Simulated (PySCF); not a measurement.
These are TPSSh-D3(BJ)/def2-TZVP // PBE-D3(BJ)/def2-SVP (PySCF) values and carry that method's errors. Isolated molecules, 0 K electronic values unless said otherwise. 

Reference species: [Ta(F)4(CH3)] (neutral, multiplicity 1).

| Property | Value |
|---|---|
| charge on the central atom (Mulliken) | 1.57 e |
| dipole moment | 1.84 D |
| coordination number | 5 |
| HOMO | -8.95 eV |

Changed species: [Ta(CH3)5] (5 of 5 F replaced by CH3; the reference has 1 of 5 F replaced by CH3).

What does the change do to the charge on the central atom (Mulliken), dipole moment, coordination number and HOMO?

the charge on the central atom (Mulliken) decreases by 0.39 e, to 1.18 e; the dipole moment falls by 0.52 D, to 1.32 D; the coordination number stays essentially unchanged; the HOMO goes up by 2.45 eV, to -6.50 eV.
